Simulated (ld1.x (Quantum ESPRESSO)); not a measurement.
## Logarithmic derivatives: astatine (At), TM

| Quantity | Value |
| --- | --- |
| Element | At |
| Generator | ld1.x (Quantum ESPRESSO) 7.5 |
| Type | norm-conserving Troullier–Martins (Kleinman–Bylander form) |
| Functional | LDA (PZ) |
| Relativity | scalar-relativistic |
| Frozen core | [Kr] 4d10 4f14 5s2 |
| Valence charge | 23 |
| Reference configuration | 5p6 5d10 6s2 6p5 |
| Partial waves | 6s (bound): rc 1.65 bohr; 5p (bound): rc 1.60 bohr; 5d (bound): rc 1.50 bohr |
| Local potential | all-electron potential smoothed inside 1.60 bohr (lloc = -2) |
| Core correction | a·sin(br)/r model core inside 1.84 bohr |

Occupied shells without a wave of their own: 6p. They enter only through the test configuration that unscreens the potential, and ld1.x also counts them in the model core charge.

The phase is arctan(r·u′/u) with u = r·R(r), unwrapped; energies in Ry, scanned from -11 to 5 Ry. A pole is an energy at which the radial function vanishes at the test radius. The pseudo phase is shifted by a multiple of π to meet the all-electron one at the reference energy, and phase errors are pseudo minus all-electron; the curves can meet again beyond the range given. Levels narrower than the energy grid can be missing from the lists of poles.

Problem. For each channel, where are the poles, and over which energies does the pseudopotential scatter like the atom?

Solution.

```csv
channel,radius (bohr),reference energy (Ry),"poles, all-electron","poles, pseudo",unbroken range about the reference energy with phases within 0.05 rad,phase error 1 Ry above the reference energy (rad)
s,1.80,-1.45,4.21,"-0.09, 4.84",below -0.6,-0.084
p,1.80,-8.59,-8.38,-8.37,below -0.9,+0.001
d,1.80,-2.92,-2.08,-2.08,below 2.8,+0.002
```

The potential misses its own reference levels by up to 0.5 eV. ld1.x takes every shell without a wave as core, so the model core holds the 6p electrons as well and exchange and correlation see them twice. This cancels in the reference configuration, but the file is broken for other ones, and its errors say nothing about a proper core correction.

Phases in the s channel:

| E (Ry) | all-electron | pseudo |
| --- | --- | --- |
| -11.00 | 1.381 | 1.369 |
| -10.52 | 1.373 | 1.362 |
| -10.04 | 1.366 | 1.355 |
| -9.56 | 1.357 | 1.347 |
| -9.08 | 1.348 | 1.338 |
| -8.60 | 1.338 | 1.327 |
| -8.12 | 1.327 | 1.316 |
| -7.64 | 1.314 | 1.303 |
| -7.16 | 1.300 | 1.288 |
| -6.68 | 1.282 | 1.270 |
| -6.20 | 1.262 | 1.249 |
| -5.72 | 1.238 | 1.224 |
| -5.24 | 1.208 | 1.193 |
| -4.76 | 1.170 | 1.153 |
| -4.28 | 1.120 | 1.102 |
| -3.80 | 1.052 | 1.032 |
| -3.32 | 0.954 | 0.933 |
| -2.84 | 0.806 | 0.784 |
| -2.36 | 0.566 | 0.547 |
| -1.88 | 0.181 | 0.173 |
| -1.40 | -0.314 | -0.314 |
| -0.92 | -0.735 | -0.753 |
| -0.44 | -1.005 | -1.090 |
| 0.04 | -1.172 | -2.995 |
| 0.52 | -1.280 | -4.288 |
| 1.00 | -1.355 | -4.420 |
| 1.48 | -1.410 | -4.496 |
| 1.96 | -1.452 | -4.549 |
| 2.44 | -1.486 | -4.590 |
| 2.92 | -1.513 | -4.622 |
| 3.40 | -1.537 | -4.649 |
| 3.88 | -1.558 | -4.673 |
| 4.36 | -1.576 | -4.694 |
| 4.84 | -1.593 | -4.712 |

Time and hardware: the calculation behind this took 4.1 s of wall time on one thread (processor not recorded).
